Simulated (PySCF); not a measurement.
C$_{2}$H$_{7}$F$_{2}$GaO, singlet, at a GFN2-xTB geometry (such geometries of metal compounds can be far from the true shape).

Input for PySCF:
```python
from pyscf import gto, scf, dft

mol = gto.Mole()
mol.atom = '''
    Ga    0.031101   -0.090577    0.561390
    F     0.079341    1.681526    0.433000
    F     1.696941   -0.705596    0.487324
    C    -1.508000   -1.083667    1.389262
    H    -2.394436   -0.454288    1.382578
    H    -1.263573   -1.353348    2.415338
    H    -1.695027   -1.992016    0.822151
    C    -0.497225    0.609748   -2.579843
    O     0.169228   -0.213958   -1.629124
    H    -0.364786    1.668481   -2.348944
    H    -1.556755    0.365440   -2.526904
    H    -0.121901    0.392246   -3.582485
    H     1.123334   -0.046827   -1.671249
'''
mol.basis = 'pcseg-0'
mol.charge = 0
mol.spin = 0
mol.verbose = 4
mol.max_memory = 1800
mol.build()

mf = dft.RKS(mol)
mf.xc = 'b3lyp'
mf = mf.density_fit(auxbasis='def2-universal-jkfit')
mf.kernel()
```

**Question.** What is the computed number of basis functions (DF-B3LYP/pcseg-0 (PySCF))?

**Answer.** 81

**Question.** What total energy does DF-B3LYP/pcseg-0 give?

**Answer.** -2276.9885 Eh

**Question.** Estimate the dipole moment that DF-B3LYP/pcseg-0 returns for this input.

**Answer.** 3.94 D

**Question.** Give the Mulliken (on the basis functions themselves) charges in atom order at the level DF-B3LYP/pcseg-0.

**Answer.** Ga1 1.27, F2 -0.50, F3 -0.51, C4 -1.05, H5 0.22, H6 0.23, H7 0.22, C8 -0.26, O9 -0.68, H10 0.22, H11 0.22, H12 0.21, H13 0.40

**Question.** Predict the nuclear repulsion energy from DF-B3LYP/pcseg-0.

**Answer.** 509.0713 Eh

**Question.** What is the computed HOMO energy (DF-B3LYP/pcseg-0)?

**Answer.** -8.16 eV
